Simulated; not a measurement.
C22H23F9O4S2⁻, that is naphthyltetrahydrothiophenium nonaflate with one electron more, relaxed as a doublet with UKS r2SCAN-D4/def2-SVP, starting from the r2SCAN-D4/def2-SVP geometry of the neutral singlet. Force threshold 0.03 eV/Å.

Single mean-field runs in def2-SVP are fitted with def2-universal-jkfit. The highest occupied level of the relaxed charge -1 doublet lies above zero (up to 0.50 eV). By energy differences its removal costs 0.91 eV (each at its own geometry, to the charge 0 singlet, at PBE0-D4/def2-SVP). In the doublet geometry the species has come apart into loosely held pieces. The relaxation made no stability test and no search for a lower SCF solution.

Start:

Cartesian coordinates in Å:
```
C -0.109 3.294 -6.318
C -0.605 3.189 -4.881
C 0.439 2.598 -3.938
C -0.063 2.485 -2.515
O 0.987 1.930 -1.726
C 0.722 1.511 -0.481
C -0.450 1.810 0.206
C -0.664 1.262 1.483
C 0.281 0.447 2.078
S -0.047 -0.323 3.653
C -1.768 -1.000 3.588
C -2.531 -0.309 4.708
C -2.071 1.149 4.766
C -0.545 1.119 4.725
C 1.523 0.150 1.429
C 2.534 -0.675 1.985
C 3.692 -0.944 1.284
C 3.894 -0.409 -0.007
C 2.931 0.398 -0.579
C 1.737 0.699 0.122
H 0.785 3.936 -6.385
H 0.165 2.304 -6.717
H -0.877 3.720 -6.981
H -1.520 2.568 -4.849
H -0.906 4.189 -4.517
H 1.354 3.218 -3.945
H 0.738 1.592 -4.279
H -0.947 1.822 -2.459
H -0.351 3.476 -2.113
H -1.225 2.432 -0.242
H -1.614 1.471 1.981
H -1.673 -2.096 3.674
H -2.137 -0.772 2.577
H -2.320 -0.809 5.669
H -3.614 -0.400 4.530
H -2.469 1.710 3.905
H -2.424 1.662 5.674
H -0.116 0.893 5.714
H -0.062 2.023 4.328
H 2.370 -1.140 2.958
H 4.447 -1.599 1.725
H 4.809 -0.645 -0.558
H 3.062 0.809 -1.581
O 0.250 -2.365 2.144
S -0.382 -3.705 1.917
O 0.523 -4.733 1.401
O -1.331 -4.089 2.985
C -1.519 -3.344 0.468
F -1.931 -4.498 -0.079
F -2.615 -2.680 0.932
C -0.958 -2.444 -0.662
F -0.879 -1.176 -0.212
F -1.867 -2.463 -1.675
C 0.407 -2.834 -1.277
F 1.397 -2.522 -0.431
F 0.423 -4.151 -1.540
C 0.703 -2.101 -2.616
F 1.995 -2.241 -2.909
F -0.016 -2.607 -3.613
F 0.435 -0.790 -2.519
```

**Question.** Estimate the energy that the relaxation releases and the steps that it takes.

**Answer.** 8.0 kcal/mol, in 13 steps; 2.2 min on 2 threads of AMD EPYC 7R13 on a shared host and a share (18 GiB) of an NVIDIA H100 80GB HBM3. The force fell under the threshold at step 11, but the optimiser went on. No frequencies were taken in this run, so the end may be a saddle point.

**Question.** Does the start keep its bonding?

**Answer.** By distances, no bond broke or formed. The bond that changes most is C9–S10, from 1.78 to 1.71 Å (atoms count from 1).

**Question.** Predict the relaxed structure.

**Answer.** 
```xyz
60

C    -0.131    3.071   -6.351
C    -0.606    3.032   -4.903
C     0.475    2.563   -3.934
C     0.003    2.515   -2.492
O     1.086    2.107   -1.694
C     0.816    1.661   -0.422
C    -0.336    1.997    0.286
C    -0.566    1.468    1.560
C     0.375    0.581    2.157
S     0.016   -0.192    3.640
C    -1.728   -0.993    3.567
C    -2.528   -0.413    4.711
C    -2.186    1.080    4.812
C    -0.672    1.193    4.769
C     1.589    0.216    1.446
C     2.563   -0.675    1.945
C     3.704   -0.994    1.214
C     3.912   -0.441   -0.056
C     2.968    0.435   -0.585
C     1.805    0.781    0.141
H     0.726    3.756   -6.470
H     0.198    2.073   -6.687
H    -0.927    3.408   -7.036
H    -1.485    2.365   -4.819
H    -0.961    4.036   -4.601
H     1.356    3.229   -3.993
H     0.827    1.553   -4.212
H    -0.841    1.803   -2.383
H    -0.371    3.515   -2.179
H    -1.079    2.667   -0.153
H    -1.490    1.724    2.084
H    -1.556   -2.078    3.597
H    -2.106   -0.719    2.570
H    -2.261   -0.921    5.656
H    -3.610   -0.571    4.558
H    -2.630    1.617    3.956
H    -2.601    1.533    5.730
H    -0.215    1.001    5.753
H    -0.278    2.133    4.360
H     2.387   -1.166    2.904
H     4.422   -1.711    1.628
H     4.800   -0.707   -0.639
H     3.095    0.861   -1.583
O     0.305   -2.645    2.190
S    -0.400   -3.902    1.833
O     0.424   -4.936    1.182
O    -1.369   -4.371    2.851
C    -1.542   -3.354    0.440
F    -1.997   -4.437   -0.229
F    -2.625   -2.718    0.969
C    -0.967   -2.362   -0.598
F    -0.838   -1.153   -0.034
F    -1.893   -2.254   -1.604
C     0.368   -2.742   -1.279
F     1.390   -2.545   -0.447
F     0.330   -4.036   -1.664
C     0.643   -1.915   -2.569
F     1.933   -2.028   -2.896
F    -0.083   -2.373   -3.595
F     0.362   -0.620   -2.403
```
Bond lengths: 20 × C–C 1.39 to 1.56 Å; 9 × C–F 1.33 to 1.37 Å; 4 × C–S 1.71 to 1.92 Å; 3 × O–S 1.47 to 1.49 Å; 2 × C–O 1.38 to 1.41 Å; 23 × C–H 1.09 to 1.11 Å.
